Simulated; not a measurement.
All-electron atom: Re23+ in [Ar] 3d10 4s2 4p5.75 4d10 4f6 5f0.25 (fractional occupations, a model configuration).

Method: Dirac Kohn-Sham, RPBE, spin-unpolarised, spherical densities, finite nucleus; open shells are shared between the two j in proportion to 2j + 1; Fermi nuclear charge, rms radius 5.3698 fm; computed with a radial shooting solver on a logarithmic mesh with Libxc functionals.

Energy parts (eV):
total: -448600.12
kinetic: 507786.13
electron-nucleus: -1085906.63
Hartree: 137864.72
exchange-correlation: -8344.34

Orbitals (lengths in bohr, moments of r in powers of bohr):
orbital	occ.	eigenvalue (eV)	<1/r>
1s1/2	2	-72222.79	88.72
2s1/2	2	-13081.47	21.63
2p1/2	2	-12548.12	21.60
2p3/2	4	-11108.69	18.04
3s1/2	2	-3555.842	7.955
3p1/2	2	-3317.866	7.869
3p3/2	4	-3004.182	6.951
3d3/2	4	-2604.420	6.840
3d5/2	6	-2536.372	6.624
4s1/2	2	-1244.232	3.469
4p1/2	1.91667	-1143.580	3.374
4p3/2	3.83333	-1063.050	3.068
4d3/2	4	-896.9510	2.904
4d5/2	6	-881.0128	2.834
4f5/2	2.57143	-671.6660	2.579
4f7/2	3.42857	-667.8860	2.555
5s1/2	0	-598.0410	1.730
5p1/2	0	-556.6331	1.667
5p3/2	0	-531.2685	1.560
5f5/2	0.107143	-379.4030	1.291
5f7/2	0.142857	-378.1777	1.285

The highest occupied level is 5f7/2 at -378.18 eV. The configuration is held as typed, so some empty levels lie below it. The density falls to 0.001 e/bohr^3 at r = 1.71 bohr. The electron density at the nucleus is 1.547e+06 e/bohr^3.

Timing: the calculation behind this needed 0.13 s of wall time on one thread (processor not recorded).
